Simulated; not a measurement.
Values are calculated unless marked as measured or tabulated.
Species: Pd II. Configuration: [Kr] 4d9. Level of theory: Dirac Kohn-Sham, LDA (Slater exchange, Perdew-Wang correlation), spin-unpolarised, spherical densities, point nucleus; open shells fill j = l - 1/2 first (a radial shooting solver on a logarithmic mesh with Libxc functionals).

Normalised radial functions P(r) = r R(r) (large component), r in bohr:

r          3d5/2    4d3/2    5s1/2
0.005554  0.0004   0.0002   0.0533
0.007467  0.0010   0.0004   0.0637
0.01004   0.0023   0.0009   0.0731
0.0135    0.0052   0.0019   0.0790
0.018     0.0115   0.0041   0.0775
0.0242    0.0255   0.0089   0.0638
0.03254   0.0546   0.0188   0.0330
0.04375   0.1127   0.0382  -0.0162
0.05882   0.2215   0.0739  -0.0757
0.07909   0.4085   0.1342  -0.1229
0.1063    0.6949   0.2235  -0.1227
0.143     1.0678   0.3322  -0.0472
0.1922    1.4457   0.4223   0.0864
0.2563    1.6732   0.4261   0.1893
0.3447    1.6165   0.2731   0.1555
0.4634    1.2472  -0.0543  -0.0448
0.623     0.7303  -0.4652  -0.2657
0.8376    0.3031  -0.7848  -0.2827
1.126     0.0816  -0.8765  -0.0202
1.514     0.0128  -0.7523   0.3603
2.036     0.0010  -0.5246   0.6264
2.737     0.0000  -0.2978   0.6507
3.65      0.0000  -0.1348   0.4730
4.908     0.0000  -0.0427   0.2328
6.598     0.0000  -0.0086   0.0725
8.871     0.0000  -0.0009   0.0128
11.93     0.0000  0.0000   0.0011

3d5/2: eigenvalue -334.81 eV, 0 radial nodes, <r> = 0.359 bohr, 90 % of the charge inside 0.570 bohr. 4d3/2: eigenvalue -15.160 eV, 1 radial node at r = 0.445 bohr, <r> = 1.45 bohr, 90 % of the charge inside 2.34 bohr. 5s1/2 (empty): eigenvalue -11.368 eV, 4 radial nodes at r = 0.0401, 0.160, 0.439, 1.14 bohr, <r> = 2.85 bohr, 90 % of the charge inside 4.21 bohr.

Run time: the run behind this took 0.14 s of wall time on one thread (processor not recorded).
